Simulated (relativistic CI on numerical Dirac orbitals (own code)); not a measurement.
# Level scheme of Es LXXV

Method of calculation: Dirac-Coulomb-Breit CI, KLI orbitals optimised for each configuration, model QED (radiative potential, 1s self-energy scaled to tabulated hydrogen-like ionisation energies), unscaled Slater integrals (own radial code, finite nucleus).

Configuration list (outside the closed core [Ne]): 3s²3p⁶3d⁷, 3s²3p⁵3d⁸, 3s²3p⁴3d⁹, 3s3p⁶3d⁸, 3p⁶3d⁹, 3s3p⁵3d⁹, 3s²3p⁶3d⁶4s, 3s²3p⁶3d⁶4p, 3s²3p⁴3d⁸4s, 3s²3p⁶3d⁶4d, 3s²3p⁵3d⁷4s, 3s²3p⁶3d⁶4f, 3s²3p⁴3d⁸4p, 3s²3p⁵3d⁷4p, 3s²3p⁶3d⁵4s², 3s3p⁶3d⁷4s. Levels of other configurations are missing.

| No. | Configuration | Term | J | E (10³ cm⁻¹) | % | Landé g | Lifetime (s) |
| --- | --- | --- | --- | --- | --- | --- | --- |
| 41 | 3s²3p⁵3d⁸ | ²D° | 3/2 | 9134.6 | 55 | 0.980 | 1.89e-13 |
| 42 | 3s²3p⁵3d⁸ | ²F° | 5/2 | 9177.1 | 74 | 0.925 | 1.95e-13 |
| 43 | 3s²3p⁵3d⁸ | ²P° | 1/2 | 9197.9 | 66 | 0.641 | 2.12e-13 |
| 44 | 3s²3p⁵3d⁸ | ⁴D° | 3/2 | 10979.2 | 29 | 0.927 | 2.19e-13 |
| 45 | 3s²3p⁵3d⁸ | ²G° | 7/2 | 11069.9 | 37 | 0.996 | 2.15e-13 |
| 46 | 3s²3p⁵3d⁸ | ⁴D° | 1/2 | 11076.6 | 64 | 0.258 | 2.01e-13 |
| 47 | 3s²3p⁵3d⁸ | ²D° | 5/2 | 11080.0 | 29 | 0.985 | 2.08e-13 |
| 48 | 3s²3p⁵3d⁸ | ²P° | 3/2 | 11385.3 | 47 | 1.264 | 2.13e-13 |
| 49 | 3s²3p⁴3d⁹ | ²F | 7/2 | 12998.4 | 50 | 1.234 | 1.63e-13 |
| 50 | 3s²3p⁴3d⁹ | ⁴F | 9/2 | 13018.6 | 68 | 1.239 | 1.46e-13 |
| 51 | 3s²3p⁴3d⁹ | ²P | 1/2 | 13141.8 | 70 | 0.930 | 1.31e-13 |
| 52 | 3s²3p⁴3d⁹ | ²D | 5/2 | 13363.6 | 70 | 1.197 | 1.49e-13 |
| 53 | 3s²3p⁴3d⁹ | ²P | 3/2 | 13453.7 | 47 | 1.192 | 8.66e-14 |
| 54 | 3s²3p⁴3d⁹ | ²D | 5/2 | 13500.6 | 50 | 1.231 | 7.44e-14 |
| 55 | 3s²3p⁴3d⁹ | ⁴P | 3/2 | 15387.7 | 29 | 1.190 | 1.04e-13 |
| 56 | 3s²3p⁴3d⁹ | ²F | 7/2 | 15469.3 | 37 | 1.079 | 1.05e-13 |
| 57 | 3s²3p⁴3d⁹ | ⁴P | 1/2 | 15490.8 | 57 | 1.918 | 9.84e-14 |
| 58 | 3s²3p⁴3d⁹ | ²F | 5/2 | 15496.3 | 34 | 1.088 | 1.01e-13 |
| 59 | 3s²3p⁴3d⁹ | ²D | 3/2 | 15739.3 | 72 | 0.797 | 9.90e-14 |
| 60 | 3s²3p⁵3d⁸ | ⁴D° | 7/2 | 17862.8 | 45 | 1.246 | 1.61e-14 |
| 61 | 3s²3p⁵3d⁸ | ²G° | 9/2 | 17966.6 | 45 | 1.122 | 1.48e-14 |
| 62 | 3s²3p⁵3d⁸ | ²P° | 3/2 | 18002.6 | 31 | 1.274 | 1.58e-14 |
| 63 | 3s²3p⁵3d⁸ | ²F° | 5/2 | 18059.1 | 39 | 1.062 | 1.51e-14 |
| 64 | 3s²3p⁵3d⁸ | ²P° | 1/2 | 18303.5 | 67 | 0.631 | 1.54e-14 |
| 65 | 3s²3p⁵3d⁸ | ⁴G° | 7/2 | 19866.9 | 48 | 0.996 | 3.20e-14 |
| 66 | 3s²3p⁵3d⁸ | ⁴F° | 5/2 | 19881.3 | 25 | 1.041 | 3.10e-14 |
| 67 | 3s²3p⁵3d⁸ | ⁴D° | 3/2 | 19949.3 | 40 | 1.132 | 3.19e-14 |
| 68 | 3s²3p⁵3d⁸ | ⁴P° | 1/2 | 19987.6 | 50 | 1.766 | 3.23e-14 |
| 69 | 3s²3p⁵3d⁸ | ²H° | 9/2 | 20020.9 | 61 | 0.975 | 3.32e-14 |
| 70 | 3s²3p⁵3d⁸ | ²D° | 5/2 | 20308.4 | 30 | 1.118 | 1.36e-14 |
| 71 | 3s²3p⁵3d⁸ | ²F° | 7/2 | 20371.3 | 53 | 1.068 | 1.33e-14 |
| 72 | 3s²3p⁵3d⁸ | ²P° | 3/2 | 20431.1 | 37 | 1.305 | 1.34e-14 |
| 73 | 3s3p⁶3d⁸ | ⁴F | 9/2 | 20816.5 | 84 | 1.275 | 1.44e-14 |
| 74 | 3s3p⁶3d⁸ | ⁴P | 5/2 | 20986.4 | 46 | 1.343 | 1.44e-14 |
| 75 | 3s3p⁶3d⁸ | ²F | 7/2 | 21039.9 | 55 | 1.100 | 1.46e-14 |
| 76 | 3s3p⁶3d⁸ | ²D | 3/2 | 21103.4 | 51 | 0.991 | 1.45e-14 |
| 77 | 3s3p⁶3d⁸ | ²S | 1/2 | 21296.0 | 55 | 2.025 | 1.45e-14 |
| 78 | 3s²3p⁵3d⁸ | ⁴G° | 5/2 | 21942.6 | 46 | 0.759 | 1.06e-13 |
| 79 | 3s²3p⁵3d⁸ | ²D° | 3/2 | 22451.9 | 45 | 0.820 | 1.62e-14 |
| 80 | 3s²3p⁵3d⁸ | ²P° | 1/2 | 22451.9 | 57 | 0.630 | 3.10e-14 |
| 81 | 3s3p⁶3d⁸ | ⁴F | 7/2 | 23039.0 | 74 | 1.180 | 1.61e-14 |
| 82 | 3s3p⁶3d⁸ | ⁴F | 5/2 | 23068.8 | 67 | 1.120 | 1.47e-14 |
| 83 | 3s3p⁶3d⁸ | ⁴P | 3/2 | 23161.4 | 81 | 1.497 | 1.47e-14 |
| 84 | 3s3p⁶3d⁸ | ²G | 9/2 | 23198.9 | 80 | 1.125 | 1.78e-14 |
| 85 | 3s3p⁶3d⁸ | ²F | 5/2 | 23217.3 | 46 | 1.122 | 1.72e-14 |
| 86 | 3s3p⁶3d⁸ | ²G | 7/2 | 23301.2 | 77 | 0.928 | 1.57e-14 |
| 87 | 3s3p⁶3d⁸ | ²P | 3/2 | 23319.6 | 58 | 1.124 | 1.75e-14 |
| 88 | 3s3p⁶3d⁸ | ²P | 1/2 | 23379.9 | 63 | 1.328 | 1.71e-14 |
| 89 | 3s²3p⁴3d⁹ | ⁴D | 7/2 | 24259.9 | 46 | 1.289 | 1.44e-14 |
| 90 | 3s²3p⁴3d⁹ | ²G | 9/2 | 24450.0 | 65 | 1.155 | 1.17e-14 |
| 91 | 3s²3p⁴3d⁹ | ²P | 3/2 | 24460.2 | 43 | 1.251 | 1.29e-14 |
| 92 | 3s²3p⁴3d⁹ | ²F | 5/2 | 24497.6 | 46 | 1.101 | 1.30e-14 |
| 93 | 3s²3p⁴3d⁹ | ²D | 5/2 | 24635.4 | 47 | 1.276 | 1.19e-14 |
| 94 | 3s²3p⁴3d⁹ | ²F | 7/2 | 24773.0 | 73 | 1.142 | 1.13e-14 |
| 95 | 3s²3p⁴3d⁹ | ²D | 3/2 | 24837.7 | 55 | 0.968 | 1.22e-14 |
| 96 | 3s²3p⁴3d⁹ | ²P | 1/2 | 24858.5 | 47 | 1.285 | 1.18e-14 |
| 97 | 3s3p⁶3d⁸ | ⁴F | 3/2 | 25297.6 | 61 | 0.576 | 1.62e-14 |
| 98 | 3s3p⁶3d⁸ | ²F | 5/2 | 25354.0 | 38 | 1.011 | 2.08e-14 |
| 99 | 3s3p⁶3d⁸ | ²S | 1/2 | 25636.0 | 42 | 1.892 | 1.81e-14 |
| 100 | 3s²3p⁴3d⁹ | ⁴F | 3/2 | 26460.3 | 44 | 0.881 | 2.34e-14 |
| 101 | 3s²3p⁴3d⁹ | ⁴D | 1/2 | 26478.0 | 78 | 0.206 | 2.68e-14 |
| 102 | 3s²3p⁴3d⁹ | ⁴F | 5/2 | 26494.9 | 48 | 0.966 | 2.01e-14 |
| 103 | 3s²3p⁴3d⁹ | ²G | 7/2 | 26602.1 | 62 | 0.973 | 2.63e-14 |
| 104 | 3s²3p⁴3d⁹ | ²D | 3/2 | 26951.9 | 44 | 1.144 | 1.15e-14 |
| 105 | 3s²3p⁴3d⁹ | ²D | 5/2 | 26971.3 | 37 | 1.088 | 1.04e-14 |
| 106 | 3s3p⁵3d⁹ | ⁴F° | 9/2 | 27056.2 | 100 | 1.309 | 2.89e-14 |
| 107 | 3s²3p⁴3d⁹ | ²P | 1/2 | 27073.6 | 43 | 1.553 | 9.97e-15 |
| 108 | 3s²3p⁶3d⁶4s | ⁴F | 9/2 | 27159.4 | 43 | 1.285 | 1.00e-11 |
| 109 | 3s²3p⁶3d⁶4s | ²F | 7/2 | 27200.3 | 32 | 1.103 | 4.51e-12 |
| 110 | 3s²3p⁶3d⁶4s | ⁴P | 5/2 | 27272.3 | 35 | 1.366 | 7.12e-12 |

Energies count from the lowest computed level; ° marks odd parity; lifetimes are radiative, by E1, M1, E2, M2 decay to levels of this space only.

The mean weight of the leading LS term, summed over parents, in these 70 levels is 52 %, and that of the leading jj configuration (from the same eigenvectors) 99 %, so jj coupling describes them better and the LS labels are nominal.

At this charge energies of transitions that change n are usually good to better than 1 %, and those within a shell (Δn = 0) to a few per cent.

LS names give the leading component of a level, which can be under half, so a name can repeat, a term be missing and a line seem to break the LS rules.

Run time: the run behind this needed 1.6 s of wall time on one thread (processor not recorded).
